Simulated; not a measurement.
Gas-phase electronic energies from the program, PBE0-D4/def2-TZVP geometries. CBS: MP2 limit from def2 TZ/QZ plus the TZ coupled-cluster correction, frozen cores. This one scheme is used for every species. Functionals use def2-TZVPP. HSE06 is defined as in plane-wave codes. For Ge outer-core shells are correlated without core-valence functions, which leaves a few kJ/mol of doubt a bond. Scalar relativity is left out up to krypton. Each species was taken in one conformer, which may not be the lowest.

`CO[SiH2][GeH3]` + digermane → `[GeH3][SiH2][GeH2][GeH3]` + CH₃OH  (formal exchange of groups at the Si–O bond)

```tsv
level	ΔE (kJ/mol)
BHLYP-D4	58.4
CAM-B3LYP-D4	63.0
B2PLYP	59.3
revPBE	38.9
r2SCANh	51.8
HSE06	42.2
CAM-B3LYP	67.3
SCS-MP2/def2-QZVPP	59.0
```

Problem. What does CCSD(T)/CBS give? (Estimate.)

Solution. Computed: +49.4 kJ/mol. The listed levels differ from it by 9.0, 13.6, 9.9, -10.5, 2.4, -7.2, 17.9, 9.6 kJ/mol.

Largest T1 diagnostic among the species: 0.012.

From BLYP to BHLYP (50 % exact exchange), in def2-TZVPP and without D4, ΔE moves by +7.9 kJ/mol. Leaving LDA and LC-ωPBE aside and taking each functional with its dispersion term where it has one, the values, not all of them listed here, spread over 26.6 kJ/mol, from PBE-D4 to CAM-B3LYP-D4. LDA lies +5.0 kJ/mol from PBE without D4. In def2-TZVPP, CCSD(T) changes the Hartree–Fock value by −26.2 kJ/mol (the triples alone add −3.3 kJ/mol) and MP2 changes it by −25.2 kJ/mol.

CCSD(T)/CBS has its own doubt, a few kJ/mol and more with outer-core shells, so smaller differences from it don't rank the levels.

Wall times of runs on species here (6 to 14 atoms): PBE-D4/def2-TZVPP single point (4 runs), 1.4 to 2.8 s each on 2 to 4 threads, plus one NVIDIA H100 GPU for one of the runs; PBE0-D4/def2-TZVP vibrational analysis (4 runs), 29 s to 5.2 min each on 2 to 4 threads, plus one NVIDIA H100 GPU for one of the runs. The processor was Arm Neoverse V1 (where recorded). Some hosts and some GPUs were shared with other jobs. The program was a development build.
